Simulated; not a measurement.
Reaction (redistribution): `B[Si](Cl)(Cl)Cl` + `FB1BC1` → `FB[Si](Cl)(Cl)Cl` + `B1BC1`

Calculated with an electronic-structure code (gas phase, PBE0-D4/def2-TZVP geometries, no zero-point term in ΔE). CCSD(T)/CBS adds triple-zeta CCSD(T) − MP2 to the extrapolated MP2 energy (def2 sets, frozen cores). DFT in def2-TZVPP. B3LYP here is the variant with VWN-RPA as its local correlation; programs differ in this. HSE06 is defined as in plane-wave codes. One conformer a species, not always the lowest. Close contacts that the SMILES don't draw, and that count in the energies: H···B 1.43 Å in `B1BC1`.

`B[Si](Cl)(Cl)Cl`:

Cartesian coordinates in Å:
```
B -0.624 1.051 0.373
Si 0.362 -0.608 -0.142
Cl 2.309 -0.640 0.468
Cl 0.312 -0.576 -2.191
Cl -0.514 -2.332 0.511
H -0.037 2.083 0.478
H -1.809 1.021 0.504
```

`FB1BC1`:

Cartesian coordinates in Å:
```
F -1.556 -1.051 -1.143
B -0.482 -0.376 -0.840
B 0.778 0.408 -0.549
C 0.027 0.088 0.694
H 1.788 1.000 -0.692
H 0.360 0.393 1.686
H -0.915 -0.463 0.844
```

`FB[Si](Cl)(Cl)Cl`:

Z-matrix (Å, degrees):
```
Si
B 1 2.031
Cl 1 2.043 2 108.6
Cl 1 2.037 2 113.3 3 121.0
Cl 1 2.043 2 108.5 3 -118.0
F 2 1.313 1 120.0 3 -121.7
H 2 1.199 1 121.7 3 58.4
```

`B1BC1`:

Cartesian coordinates in Å:
```
B -0.049 0.551 0.905
B -0.807 -0.489 0.055
C 0.594 0.161 -0.349
H 0.199 1.284 1.794
H -1.533 -1.284 -0.448
H 1.495 0.383 -0.912
H 0.102 -0.606 -1.045
```

| level | ΔE (kJ/mol) | difference from CCSD(T)/CBS |
| --- | --- | --- |
| LDA (SPW92) | -35.5 | -7.4 |
| PBE-D4 | -30.9 | -2.8 |
| revPBE-D4 | -29.2 | -1.1 |
| BLYP-D4 | -25.6 | 2.5 |
| r2SCAN-D4 | -27.9 | 0.2 |
| B97M-V | -23.9 | 4.2 |
| PBE0-D4 | -30.8 | -2.7 |
| B3LYP-D4 | -26.5 | 1.6 |
| r2SCANh-D4 | -28.2 | -0.1 |
| r2SCAN0-D4 | -28.6 | -0.5 |
| HSE06-D4 | -30.7 | -2.6 |
| BHLYP-D4 | -26.0 | 2.1 |
| CAM-B3LYP-D4 | -29.0 | -0.9 |
| ωB97M-V | -27.7 | 0.4 |
| B2PLYP | -27.7 | 0.4 |
| PBE | -30.6 | -2.5 |
| revPBE | -28.9 | -0.8 |
| BLYP | -25.2 | 2.9 |
| r2SCAN | -27.7 | 0.4 |
| PBE0 | -30.5 | -2.4 |
| r2SCANh | -28.0 | 0.1 |
| r2SCAN0 | -28.4 | -0.3 |
| HSE06 | -30.4 | -2.3 |
| BHLYP | -25.6 | 2.5 |
| CAM-B3LYP | -28.7 | -0.6 |
| LC-ωPBE | -33.6 | -5.5 |
| HF/def2-SVP | -20.4 | 7.7 |
| MP2/def2-SVP | -29.3 | -1.2 |
| CCSD/def2-SVP | -25.7 | 2.4 |
| CCSD(T)/def2-SVP | -26.1 | 2.0 |
| HF/def2-TZVPP | -20.7 | 7.4 |
| MP2/def2-TZVPP | -30.2 | -2.1 |
| SCS-MP2/def2-TZVPP | -27.2 | 0.9 |
| CCSD(T)/def2-TZVPP | -26.7 | 1.4 |
| HF/def2-QZVPP | -21.0 | 7.1 |
| MP2/def2-QZVPP | -31.1 | -3.0 |
| SCS-MP2/def2-QZVPP | -28.0 | 0.1 |
| HF/CBS(def2) | -21.0 | 7.1 |
| MP2/CBS(def2) | -31.6 | -3.5 |
| CCSD/CBS(def2) | -27.4 | 0.7 |
| CCSD(T)/CBS | -28.1 | 0 |

Largest T1 diagnostic among the species: 0.013.

Leaving LDA and LC-ωPBE aside and taking each functional with its dispersion term where it has one, the values spread over 6.9 kJ/mol, from PBE-D4 to B97M-V. LDA lies −4.9 kJ/mol from PBE without D4. In def2-TZVPP, CCSD(T) changes the Hartree–Fock value by −6.1 kJ/mol (the triples alone add −0.8 kJ/mol) and MP2 changes it by −9.5 kJ/mol.

CCSD(T)/CBS has its own doubt, a few kJ/mol and more with outer-core shells, so smaller differences from it don't rank the levels.

Wall-clock times of runs on species here (7 atoms): revPBE-D4/def2-TZVPP single point (4 runs), 0.8 to 2.2 s each; PBE-D4/def2-TZVPP single point (4 runs), 0.95 to 2.6 s each; CAM-B3LYP-D4/def2-TZVPP single point (4 runs), 1.1 to 4.4 s each; r2SCANh-D4/def2-TZVPP single point (4 runs), 1.4 to 6.5 s each; wB97M-V/def2-TZVPP single point (4 runs), 3.3 to 13 s each; PBE0-D4/def2-TZVP vibrational analysis (4 runs), 25 s to 2.6 min each. They ran on 2 to 4 threads of various AMD EPYC, Arm Neoverse and Intel Xeon processors (where recorded). Some hosts were shared, and the program was a development build.
